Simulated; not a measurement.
Correlation energies from several functionals, in hartree. Species: Og [Rn] 5f14 6d10 7s2 7p6; Ar [Ar]; Ag [Kr] 4d10 5s1; Mg [Ne] 3s2. Calculated with a radial shooting solver on a logarithmic mesh with Libxc functionals: non-relativistic Kohn-Sham, exchange-only PBE, spin-polarised, spherical densities, point nucleus. Every spin shell is full or empty, so the densities are truly spherical. Functionals are evaluated on that one density, not self-consistently.

functional,Og,Ar,Ag,Mg
PW92,-12.883,-1.4222,-4.4384,-0.88652
PZ,-12.904,-1.4203,-4.4359,-0.88393
Wigner,-6.4035,-0.92923,-2.4902,-0.60409
PBEsol,-8.7193,-0.81523,-2.7970,-0.48189
AM05,-12.232,-1.2919,-4.1298,-0.79693
TPSS,-7.8486,-0.70678,-2.4703,-0.41205
revTPSS,-7.9033,-0.72409,-2.5013,-0.42551
SCAN,-7.9046,-0.69126,-2.4737,-0.41010

Time and hardware: 4 timed runs behind this needed 0.13 to 0.39 s of wall time each, on one thread (processor not recorded).
